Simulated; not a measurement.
Consider the redistribution: `[AlH2][CH2][InH2]` + `CC[N](C)[AlH2]` → `CC[N](C)[InH2]` + `[AlH2][CH2][AlH2]`.

Isolated molecules relaxed with PBE0-D4/def2-TZVP; ΔE leaves out vibrations. CCSD(T)/CBS is the MP2 limit (def2-TZVPP, def2-QZVPP) plus CCSD(T) − MP2 in def2-TZVPP, frozen cores. Functionals use def2-TZVPP. Elements past krypton have def2 core potentials. For In outer-core shells are correlated without core-valence functions, which leaves a few kJ/mol of doubt a bond. Each species was taken in one conformer, which may not be the lowest.

```tsv
species	ωB97M-V energy (Eh)
`[AlH2][CH2][InH2]`	-474.14873
`CC[N](C)[AlH2]`	-417.48155
`CC[N](C)[InH2]`	-365.10511
`[AlH2][CH2][AlH2]`	-526.50516
```

**Question.** Work out ΔE.

**Answer.** ΔE = (-365.10511) + (-526.50516) − (-474.14873) − (-417.48155) = 0.02001 Eh = +52.5 kJ/mol. CCSD(T)/CBS gives +46.1 kJ/mol.

Largest T1 diagnostic among the species: 0.016.

Leaving LDA and LC-ωPBE aside and taking each functional with its dispersion term where it has one, the values, not all of them listed here, spread over 9.3 kJ/mol, from revPBE-D4 to BHLYP-D4. At CCSD(T), def2-SVP lies +3.3 kJ/mol from the extrapolated value and def2-TZVPP +4.6 kJ/mol. From PBE to PBE0 (25 % exact exchange), in def2-TZVPP and without D4, ΔE moves by +4.1 kJ/mol.

Wall times of runs on species here (9 to 15 atoms): revPBE-D4/def2-TZVPP single point (4 runs), 1.8 to 2.2 s each on 2 to 8 threads; CCSD(T)/def2-TZVPP single point (4 runs), 2.6 s to 8.3 min each on 2 to 8 threads, plus one NVIDIA H100 GPU for one of the runs. They ran on AMD EPYC 7R13 or Arm Neoverse V2 (where recorded). Some hosts and some GPUs were shared, and the program was a development build.
